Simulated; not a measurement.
Reactions of `F[SiH2]C1[SiH2][SiH2]1`.

Calculated with an electronic-structure code (gas phase, PBE0-D4/def2-TZVP geometries, no zero-point term in ΔE). CCSD(T)/CBS adds triple-zeta CCSD(T) − MP2 to the extrapolated MP2 energy (def2 sets, frozen cores). This one scheme is used for every species. Functionals use def2-TZVPP. For Ge outer-core shells are correlated without core-valence functions, which leaves a few kJ/mol of doubt a bond. Scalar relativity is left out up to krypton. One conformer a species, not always the lowest. Close contacts that the SMILES don't draw, and that count in the energies: H···Si 1.63 Å in `F[SiH2]C1[SiH2][SiH2]1`; H···Si 1.62 Å in `C[SiH2]C1[SiH2][SiH2]1`.

```
                                                                                         reaction  r2SCAN-D4 (kJ/mol)  PBE0-D4 (kJ/mol)  B2PLYP (kJ/mol)  CCSD/CBS(def2) (kJ/mol)
                `F[SiH2]C1[SiH2][SiH2]1` + `O[SiH](F)F` → `F[SiH2]O[SiH](F)F` + `C1[SiH2][SiH2]1`                -136              -123             -139                     -137
                                               `F[SiH2]C1[SiH2][SiH2]1` → `F[SiH]1C[SiH2][SiH2]1`                -111              -115             -102                     -105
`F[SiH2]C1[SiH2][SiH2]1` + `C[SiH2][CH2][AlH2]` → `C[SiH2]C1[SiH2][SiH2]1` + `F[SiH2][CH2][AlH2]`                   2                 1                2                        1
   `F[SiH2]C1[SiH2][SiH2]1` + `C[C](F)(F)[GeH3]` → `CC(F)(F)[SiH2]F` + `[GeH3][CH]1[SiH2][SiH2]1`                 -22               -19              -22                      -23
                                              `F[SiH2]C1[SiH2][SiH2]1` → `FC1[SiH2][SiH2][SiH2]1`                 142               133              154                      158
                               `F[SiH2]C1[SiH2][SiH2]1` + CH₃OH → `COC1[SiH2][SiH2]1` + `F[SiH3]`                  91                98               92                      101
                      `F[SiH2]C1[SiH2][SiH2]1` + `C[SiH3]` → `F[SiH3]` + `C[SiH2]C1[SiH2][SiH2]1`                  15                13               15                       13
                `F[SiH2]C1[SiH2][SiH2]1` + `F[SiH](F)S` → `F[SiH2]S[SiH](F)F` + `C1[SiH2][SiH2]1`                 -83               -77              -76                      -74
      `F[SiH2]C1[SiH2][SiH2]1` + `O[SiH2]SC[SiH3]` → `O[SiH2]S[SiH2]F` + `[SiH3]CC1[SiH2][SiH2]1`                 -94               -89              -87                      -86
              `F[SiH2]C1[SiH2][SiH2]1` + `C[NH][GeH3]` → `F[SiH2][NH][GeH3]` + `CC1[SiH2][SiH2]1`                -122              -115             -122                     -122
```

(1) Give the CCSD(T)/CBS values in the same order. (Best estimate.)

Largest T1 diagnostic: 0.014, for `F[SiH2]C1[SiH2][SiH2]1`.

## Answers

(1) The calculation gave: -131, -103, 1, -21, 158, 102, 12, -72, -84, -119 kJ/mol.

Wall-clock times of runs on species here (5 to 15 atoms): PBE0-D4/def2-TZVPP single point (24 runs), 0.55 to 6 s each on 2 to 4 threads, plus one NVIDIA H100 GPU for 2 of the runs; r2SCAN-D4/def2-TZVPP single point (24 runs), 1.4 to 8.5 s each on 2 to 4 threads, plus one NVIDIA H100 GPU for 2 of the runs; PBE0-D4/def2-TZVP relaxation (24 runs), 2.8 to 78 s each on 2 to 4 threads, plus one NVIDIA H100 GPU for 2 of the runs; PBE0-D4/def2-TZVP vibrational analysis (13 runs), 7.5 s to 3 min each on 2 to 4 threads; CCSD(T)/def2-TZVPP single point (24 runs), 1.4 s to 6.6 min each on 2 to 4 threads, plus one NVIDIA H100 GPU for 2 of the runs. They ran on various AMD EPYC, Arm Neoverse and Intel Xeon processors (where recorded). Some hosts and some GPUs were shared, and the program was a development build.
